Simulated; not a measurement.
Two isomers of C2H7NSi: A = `CC1N[SiH2]1`, B = `NC1C[SiH2]1`.

Calculated with an electronic-structure code (gas phase, PBE0-D4/def2-TZVP geometries, no zero-point term in ΔE). CCSD(T)/CBS adds triple-zeta CCSD(T) − MP2 to the extrapolated MP2 energy (def2 sets, frozen cores). Functionals use def2-TZVPP. B3LYP here is the variant with VWN-RPA as its local correlation; programs differ in this. One conformer a species, not always the lowest.

A:

Z-matrix (Å, degrees):
```
C
C 1 1.504
H 1 1.092 2 111.0
H 1 1.095 2 110.9 3 119.5
H 1 1.093 2 110.8 3 -120.4
N 2 1.495 1 115.4 3 -46.5
Si 2 1.836 1 126.8 3 25.7
H 2 1.093 1 113.5 3 178.1
H 6 1.010 2 116.3 1 -121.2
H 7 1.482 2 118.7 1 151.4
H 7 1.479 2 124.3 1 -4.5
```

B:

Z-matrix (Å, degrees):
```
C
C 1 1.539
Si 1 1.862 2 65.0
N 1 1.437 2 114.5 3 111.3
H 1 1.094 2 113.0 3 -109.6
H 2 1.085 1 117.0 3 113.4
H 2 1.086 1 114.2 3 -110.2
H 3 1.479 1 119.1 2 -104.8
H 3 1.476 1 118.9 2 105.0
H 4 1.011 1 111.6 2 -159.1
H 4 1.014 1 111.3 2 80.0
```

Q: Which isomer does CCSD(T)/CBS put lower? Give the gap. (Best estimate.)

A: The calculation gave: A, by 44.2 kJ/mol.

Q: Give E(B) − E(A) in kJ/mol with PBE0-D4, CCSD/def2-TZVPP, B3LYP-D4, LDA (SPW92), BLYP-D4, ωB97M-V, r2SCAN-D4. (Estimate.)

A: Computed: PBE0-D4 38.8, CCSD/def2-TZVPP 44.1, B3LYP-D4 44.4, LDA (SPW92) 34.6, BLYP-D4 45.5, ωB97M-V 42.0, r2SCAN-D4 43.4. None reverses the order clearly.

Q: Does the order hold for the free energy at 298.15 K (harmonic terms from PBE0-D4)? (An estimate is asked.)

A: The calculation gave: Yes: G(B) − G(A) = +44.8 kJ/mol, for one conformer each.

Largest T1 diagnostic: 0.012.

Leaving LDA and LC-ωPBE aside and taking each functional with its dispersion term where it has one, the values, not all of them listed here, spread over 7.1 kJ/mol, from PBE0-D4 to B2PLYP. LDA lies −4.9 kJ/mol from PBE without D4. At CCSD(T), def2-SVP lies −6.7 kJ/mol from the extrapolated value and def2-TZVPP −0.1 kJ/mol.

Wall times of runs on species here (11 atoms): BLYP-D4/def2-TZVPP single point (2 runs), 3.1 to 3.2 s each; PBE0-D4/def2-TZVPP single point (2 runs), 4.2 to 4.4 s each; B3LYP-D4/def2-TZVPP single point (2 runs), 6.5 to 7 s each; B97M-V/def2-TZVPP single point (2 runs), 15 s each; PBE0-D4/def2-TZVP relaxation (2 runs), 34 to 48 s each; CCSD(T)/def2-TZVPP single point (2 runs), 8 to 8.4 min each. They ran on 2 threads of Arm Neoverse V1. The hosts were shared, so the times are rough. The program was a development build.
